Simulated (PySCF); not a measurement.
Isomers of C5H8O2S.

All values: PBE0/def2-SVPD (PySCF) at GFN2-xTB geometries, gas phase, one conformer each. Core orbitals are frozen in the response; Δα² is half the sum of the squared differences of the principal polarisabilities.

Question: Rank by HOMO–LUMO gap, highest first.
A. `[CH:1]#[C:2][CH2:3][S:4](=[O:5])(=[O:6])[CH2:7][CH3:8]` with C2–C3–S4–O5 72°, C3–S4–C7–C8 -61°
B. `[CH3:1][S:2](=[O:3])(=[O:4])[CH2:5][CH:6]1[CH:7]=[CH:8]1` with C1–S2–C5–C6 -56°, S2–C5–C6–C7 -55°
C. `[CH2:1]=[CH:2][S:3][CH2:4][O:5][C:6]([CH3:7])=[O:8]` with C1–C2–S3–C4 -10°, C2–S3–C4–O5 71°, S3–C4–O5–C6 96°, C4–O5–C6–C7 -179°
D. `[CH3:1][O:2][C:3]1=[CH:4][CH2:5][CH2:6][S@@:7]1=[O:8]` with C1–O2–C3–C4 172°, C3–C4–C5–C6 17°, C4–C5–C6–S7 -25°, C5–C6–S7–O8 130°, O2–C3–S7–C6 171°

Answer: A (7.76 eV), B (7.25 eV), C (6.40 eV), D (6.22 eV).

Question: Rank by HOMO energy, highest first.
A. `[CH3:1][S:2](=[O:3])(=[O:4])[CH2:5][CH:6]1[CH:7]=[CH:8]1` with C1–S2–C5–C6 -56°, S2–C5–C6–C7 -55°
B. `[CH2:1]=[CH:2][S:3][CH2:4][O:5][C:6]([CH3:7])=[O:8]` with C1–C2–S3–C4 -10°, C2–S3–C4–O5 71°, S3–C4–O5–C6 96°, C4–O5–C6–C7 -179°
C. `[CH:1]#[C:2][CH2:3][S:4](=[O:5])(=[O:6])[CH2:7][CH3:8]` with C2–C3–S4–O5 72°, C3–S4–C7–C8 -61°

Answer: B (-6.59 eV), A (-7.72 eV), C (-8.03 eV).

All values together:

```json
{"SMILES": "C#CCS(=O)(=O)CC", "μ (D)": "4.66", "HOMO (eV)": "-8.03", "LUMO (eV)": "-0.27", "α (Å³)": "12.39", "Δα (Å³)": "3.33"}
{"SMILES": "COC1=CCC[S@@]1=O", "μ (D)": "2.77", "HOMO (eV)": "-6.61", "LUMO (eV)": "-0.39", "α (Å³)": "12.74", "Δα (Å³)": "5.62"}
{"SMILES": "CS(=O)(=O)CC1C=C1", "μ (D)": "4.81", "HOMO (eV)": "-7.72", "LUMO (eV)": "-0.47", "α (Å³)": "12.04", "Δα (Å³)": "2.96"}
{"SMILES": "C=CSCOC(C)=O", "μ (D)": "2.67", "HOMO (eV)": "-6.59", "LUMO (eV)": "-0.20", "α (Å³)": "13.18", "Δα (Å³)": "4.58"}
```

Conformers: `[CH:1]#[C:2][CH2:3][S:4](=[O:5])(=[O:6])[CH2:7][CH3:8]` with C2–C3–S4–O5 72°, C3–S4–C7–C8 -61°; `[CH3:1][O:2][C:3]1=[CH:4][CH2:5][CH2:6][S@@:7]1=[O:8]` with C1–O2–C3–C4 172°, C3–C4–C5–C6 17°, C4–C5–C6–S7 -25°, C5–C6–S7–O8 130°, O2–C3–S7–C6 171°; `[CH3:1][S:2](=[O:3])(=[O:4])[CH2:5][CH:6]1[CH:7]=[CH:8]1` with C1–S2–C5–C6 -56°, S2–C5–C6–C7 -55°; `[CH2:1]=[CH:2][S:3][CH2:4][O:5][C:6]([CH3:7])=[O:8]` with C1–C2–S3–C4 -10°, C2–S3–C4–O5 71°, S3–C4–O5–C6 96°, C4–O5–C6–C7 -179°.

Run times: 4 timed runs behind this (TDDFT PBE0/def2-SVPD; inputs of 16 atoms) took 34 s to 2.2 min of wall time each, on one thread of Arm Neoverse N1 or Arm Neoverse V2 (where recorded). Some hosts were shared, so the times are rough.
